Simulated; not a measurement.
Reaction (ligand exchange at the Si–C bond): `C[SiH](F)[SiH2]F` + NH₃ → `N[SiH](F)[SiH2]F` + CH₄

Computed with an electronic-structure code on PBE0-D4/def2-TZVP structures; ΔE is electronic, products minus reactants. CCSD(T)/CBS is the MP2 limit (def2-TZVPP, def2-QZVPP) plus CCSD(T) − MP2 in def2-TZVPP, frozen cores. This one scheme is used for every species. DFT in def2-TZVPP. B3LYP here is the variant with VWN-RPA as its local correlation; programs differ in this. One conformer a species, not always the lowest.

`C[SiH](F)[SiH2]F`:

```xyz
11

C    -1.401    0.289   -0.980
Si    0.407   -0.074   -0.755
F     1.278    1.119   -1.398
Si    1.005   -0.210    1.519
F     0.097   -1.355    2.197
H    -1.681    1.227   -0.495
H    -1.656    0.357   -2.040
H    -1.996   -0.514   -0.536
H     0.781   -1.323   -1.473
H     2.430   -0.581    1.722
H     0.735    1.064    2.239
```

NH₃:

Cartesian coordinates in Å:
```
N -0.199 -0.079 0.183
H -0.328 0.878 -0.122
H 0.728 -0.140 0.586
H -0.201 -0.659 -0.647
```

`N[SiH](F)[SiH2]F`:

Cartesian coordinates in Å:
```
N 0.892 1.320 0.667
Si 0.481 0.393 -0.694
F 1.709 -0.407 -1.358
Si -1.105 -1.173 0.051
F -0.781 -1.465 1.603
H 1.358 2.210 0.603
H 0.987 0.905 1.579
H 0.002 1.314 -1.754
H -1.058 -2.470 -0.673
H -2.485 -0.626 -0.025
```

CH₄:

Cartesian coordinates in Å:
```
C 0.000 0.000 0.000
H 0.726 -0.420 -0.696
H -0.253 -0.744 0.754
H -0.900 0.287 -0.543
H 0.427 0.877 0.484
```

(1) Is it downhill or uphill in electronic energy at CCSD(T)/CBS, and by how much? (Best estimate.)

(2) What do these levels give: B3LYP-D4, ωB97M-V, B2PLYP, HF/def2-TZVPP, MP2/def2-QZVPP, CCSD/CBS(def2)? (An estimate is asked.)

Largest T1 diagnostic among the species: 0.012.

Results:

(1) Computed: Downhill: ΔE = -16.5 kcal/mol.

(2) The program gave: B3LYP-D4 -17.4, ωB97M-V -16.9, B2PLYP -17.5, HF/def2-TZVPP -18.4, MP2/def2-QZVPP -17.1, CCSD/CBS(def2) -16.7 kcal/mol.

In def2-TZVPP, CCSD(T) changes the Hartree–Fock value by +1.8 kcal/mol (the triples alone add +0.1 kcal/mol) and MP2 changes it by +1.3 kcal/mol.

Wall-clock times of runs on species here (4 to 11 atoms): B97M-V/def2-TZVPP single point (3 runs), 1 to 9 s each; B3LYP-D4/def2-TZVPP single point (4 runs), 0.4 to 5.5 s each; wB97M-V/def2-TZVPP single point (4 runs), 0.9 to 14 s each; PBE0-D4/def2-TZVP vibrational analysis (3 runs), 1.7 s to 2.2 min each; PBE0-D4/def2-TZVP relaxation (4 runs), 0.85 to 38 s each; CCSD(T)/def2-TZVPP single point (4 runs), 0.55 s to 3.2 min each. They ran on 2 to 4 threads of AMD EPYC 7R13 or Arm Neoverse V1 (where recorded). Some hosts were shared, and the program was a development build.
